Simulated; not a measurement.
Trial structure: BHN (intended: SMILES [B]=N), positions of B1 and N2 exchanged.

```xyz
3

B     -0.0829     0.0008    -0.0019
N      1.1577    -0.0448     0.0256
H     -1.0748     0.0440    -0.0237
```
Charge 0, spin multiplicity 2.

**Question.** Where does a relaxation with Hartree-Fock/def2-TZVP, unrestricted take it?

**Answer.** After 5 energy evaluations the energy has fallen by 15.2 kcal/mol and it keeps the bonding that the shown geometry already has, which is not the intended one. The end point (C∞v): minimum.

Final geometry:
```xyz
3

B     -0.0411     0.0017    -0.0009
N      1.2465    -0.0496     0.0275
H     -1.2054     0.0479    -0.0266
```

Another start of this set ends 12.0 kcal/mol lower at this level (the intended structure, SMILES [B]=N; C∞v). At the end point <S²> = 0.77. This linear structure has bending modes that are not degenerate, as happens for one component of a Π or Δ state; one real determinant describes such a state only in part. The multiplicity was held at 2; other spin states were not compared, and one may lie lower. Bonds are judged by distance (1.2 times the sum of covalent radii, 1.32 for bridging hydrogen, 1.5 where pieces are held stiffly; atoms across a flat four-ring of two O, N, S or halogen bridges, and doubly bridged s-block atoms, are not joined).
